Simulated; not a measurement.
All-electron atom: Fr in [Rn] 7s1. All-electron calculation, scalar-relativistic Kohn-Sham, LDA (Slater exchange, Perdew-Wang correlation), spin-unpolarised, spherical densities, finite nucleus; Fermi nuclear charge, rms radius 5.6951 fm. Program: a radial shooting solver on a logarithmic mesh with Libxc functionals.

Radial electron density D(r) = 4 pi r^2 rho(r):

```
   r/bohr * D(r) (the largest magnitude, 167, reaches the edge; | marks zero)
 0.003496 |                       *
 0.004853 |                               *
 0.006736 |                                     *
 0.009352 |                                        *
  0.01298 |                                      *
  0.01802 |                                   *
  0.02502 |                                      *
  0.03473 |                                                 *
  0.04821 |                                                      *
  0.06692 |                                              *
   0.0929 |                                            *
    0.129 |                                                   *
    0.179 |                                      *
   0.2485 |                               *
    0.345 |                                   *
   0.4789 |                   *
   0.6648 |          *
   0.9229 |       *
    1.281 |   *
    1.779 | *
    2.469 |*
    3.427 *
    4.758 *
    6.605 *
    9.169 *
    12.73 *
```

D(r) has 4 maxima, at r = 0.00958, 0.0459, 0.127, 0.321 bohr, and minima at 0.0189, 0.0811, 0.228 bohr, inside which lie 1.86, 10.91, 30.04 electrons.

Time and hardware: the run behind this needed 0.21 s on one thread (processor not recorded).
